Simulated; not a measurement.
All-electron atom: Pa in [Rn] 5f2 6d1 7s2.

Method: Dirac Kohn-Sham, PBE, spin-unpolarised, spherical densities, finite nucleus; open shells fill j = l - 1/2 first; Fermi nuclear charge, rms radius 5.6995 fm; computed with a radial shooting solver on a logarithmic mesh with Libxc functionals.

Energy parts (Ry):
| part | energy |
|---|---|
| total | -54572.8617 |
| kinetic | 66360.4396 |
| electron-nucleus | -140405.0441 |
| Hartree | 20409.5262 |
| exchange-correlation | -937.7834 |

Orbitals (lengths in bohr, moments of r in powers of bohr; r(90%) holds 90 % of the orbital's charge):
orbital,occ.,eigenvalue (Ry),<1/r>,r(90%),<r^2>,small-component weight
1s1/2,2,-8278.037,120.1,0.0257,0.0002703,1.24e-01
2s1/2,2,-1539.680,30.30,0.0909,0.003988,2.92e-02
2p1/2,2,-1485.560,30.28,0.0788,0.002751,2.93e-02
2p3/2,4,-1219.131,22.50,0.0922,0.003918,2.49e-02
3s1/2,2,-387.1247,11.04,0.221,0.02579,1.00e-02
3p1/2,2,-362.2040,10.96,0.213,0.02317,9.96e-03
3p3/2,4,-301.0016,8.903,0.238,0.02931,8.66e-03
3d3/2,4,-260.8409,8.806,0.213,0.02203,8.56e-03
3d5/2,6,-248.3477,8.386,0.220,0.02367,8.23e-03
4s1/2,2,-97.84518,4.730,0.467,0.1200,3.61e-03
4p1/2,2,-86.59301,4.623,0.470,0.1198,3.51e-03
4p3/2,4,-70.72963,3.916,0.521,0.1476,3.01e-03
4d3/2,4,-52.61756,3.735,0.531,0.1476,2.80e-03
4d5/2,6,-49.69028,3.588,0.546,0.1566,2.68e-03
4f5/2,6,-25.91280,3.315,0.559,0.1518,2.34e-03
4f7/2,8,-25.15828,3.260,0.567,0.1563,2.29e-03
5s1/2,2,-21.49298,2.087,0.965,0.5218,1.14e-03
5p1/2,2,-17.16013,1.976,1.01,0.5690,1.05e-03
5p3/2,4,-13.47195,1.716,1.13,0.7023,8.81e-04
5d3/2,4,-7.10711,1.491,1.30,0.9034,6.91e-04
5d5/2,6,-6.56316,1.436,1.34,0.9622,6.54e-04
5f5/2,2,-0.17552,0.8581,2.67,3.331,2.57e-04
5f7/2,0,-0.12488,0.8288,2.82,3.704,2.42e-04
6s1/2,2,-3.31395,0.8773,2.15,2.563,2.75e-04
6p1/2,2,-2.07756,0.7739,2.45,3.248,2.17e-04
6p3/2,4,-1.48127,0.6650,2.81,4.241,1.67e-04
6d3/2,1,-0.18767,0.4013,5.14,12.65,5.99e-05
6d5/2,0,-0.15444,0.3755,5.53,14.52,5.23e-05
7s1/2,2,-0.30124,0.3016,6.09,19.58,3.44e-05
7p1/2,0,-0.11425,0.2257,8.29,35.00,1.83e-05
7p3/2,0,-0.07479,0.1922,9.70,47.94,1.33e-05

The highest occupied level is 5f5/2 at -2.388 eV. Summed over all electrons, <r^2> = 106.7 bohr^2, which gives a Langevin (diamagnetic) susceptibility term of -84.5 x 10^-6 cm^3/mol. The electron density at the nucleus is 5.723e+06 e/bohr^3. The density falls to 0.001 e/bohr^3 at r = 5.42 bohr. For comparison, the ionisation energy in NIST's Atomic Spectra Database is 5.9 eV (semi-empirical). In exact Kohn-Sham theory the highest level is minus the ionisation energy, but local and semilocal functionals leave it too shallow, through self-interaction and a potential that decays too fast; potentials with the right tail come closer.

Beside tabulated values, note that spin-unpolarised runs miss the spin-polarisation part of the exchange energy of open shells.

The run behind this needed 0.21 s of wall time on one thread (processor not recorded).
